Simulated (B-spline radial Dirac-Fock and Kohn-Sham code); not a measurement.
## Atomic SCF run for Hs

ΔSCF core binding energies without Breit or QED terms, calculated with a radial atomic solver. Keys: rel is the Hamiltonian (dirac, or spin-free x2c and nr, where L3 and M5 stand for the whole 2p and 3d shells), method is hf or an exchange,correlation pair (spin-unpolarised, also for the hole states), nuc the nuclear model, radius_factor scales its radius, rmax is the box in bohr, h the logarithmic mesh step, order the B-spline order, points the quadrature points per cell, c_factor scales the speed of light, and damp, ndamp, maxit and tol steer the iteration. The run stops when the commutator error falls below 10·tol·max(1, Z/10), or the numerical noise floor, and the energy has settled to about 1e-8 Ha; the virial ratio is −V/T.

Input (task.json):

```json
{"items": [{"Z": 108, "q": 0, "cfg": [[1, 0, 2], [2, 0, 2], [2, 1, 6], [3, 0, 2], [3, 1, 6], [3, 2, 10], [4, 0, 2], [4, 1, 6], [4, 2, 10], [4, 3, 14], [5, 0, 2], [5, 1, 6], [5, 2, 10], [5, 3, 14], [6, 0, 2], [6, 1, 6], [6, 2, 6], [7, 0, 2]], "A": 269, "rrms": 5.9666, "do": "settings", "holes": ["K", "L3", "M5"],
  "settings": [{"rel": "dirac", "method": "hf", "nuc": "fermi", "radius_factor": 1.2, "rmax": 45.0, "h": 0.3, "order": 8, "points": 10, "c_factor": 1.0, "maxit": 60, "damp": 0.5, "ndamp": 3, "tol": 1e-08}]}]}
```

Command: `python xray2_run.py task.json out`

Ground-state iterations:

```
iter   energy (Ha)        error
   1   -42806.22820831  7.21e+00
   2   -42811.14908540  4.63e-01
   3   -42812.45704497  1.53e-01
   4   -42812.48424731  6.63e-02
   5   -42812.48762992  1.10e-02
   6   -42812.48791628  1.59e-03
   7   -42812.48792941  2.20e-04
   8   -42812.48792983  5.69e-05
   9   -42812.48792989  2.56e-05
  10   -42812.48792991  1.45e-06
  11   -42812.48792991  3.93e-07
```

The ground state converged in 11 iterations, with total energy -42812.48793 Ha, virial ratio 1.73160 and highest orbital energy -8.72 eV. ΔSCF binding energies: K (1s) 174104.6 eV, L3 (2p3/2) 25097.3 eV, M5 (3d5/2) 5598.4 eV.
